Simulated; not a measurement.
Minus the highest occupied eigenvalue as an estimate of the ionisation energy, Cu20+ to Cu28+. The LB94 potential has the -1/r tail that LDA and GGA lack but no energy functional. All-electron calculation, Dirac Kohn-Sham, LB94 model potential, spin-unpolarised, spherical densities, finite nucleus; open shells fill j = l - 1/2 first; Fermi nuclear charge, rms radius 3.8823 fm. Program: a radial shooting solver on a logarithmic mesh with Libxc functionals.

species,configuration,HOMO,-e(HOMO) (eV),<r> (bohr),"IE, NIST (eV)",kind
Cu20+,[He] 2s2 2p5,2p3/2,1785.8,0.200,1800,semi-emp.
Cu21+,[He] 2s2 2p4,2p3/2,1901.3,0.196,1918,semi-emp.
Cu22+,[He] 2s2 2p3,2p3/2,2019.3,0.193,2044,semi-emp.
Cu23+,[He] 2s2 2p2,2p1/2,2164.7,0.187,2179,semi-emp.
Cu24+,[He] 2s2 2p1,2p1/2,2288.5,0.184,2307,semi-emp.
Cu25+,[He] 2s2,2s1/2,2469.9,0.215,2479,semi-emp.
Cu26+,[He] 2s1,2s1/2,2576.1,0.213,2587.0,theory
Cu27+,[He],1s1/2,11012.2,0.0517,11062.4,theory
Cu28+,1s1,1s1/2,11447.4,0.0511,11567.6,theory

Reference values: NIST Atomic Spectra Database (exp. = measured, semi-emp. = semi-empirical, theory = theoretical value adopted there). Spin polarisation and multiplet splitting are left out.

Beside tabulated values, note that spin-unpolarised runs miss the spin-polarisation part of the exchange energy of open shells.

Run times: 9 timed runs behind this took 0.03 to 0.07 s of wall time each (median 0.05 s), on one thread (processor not recorded).
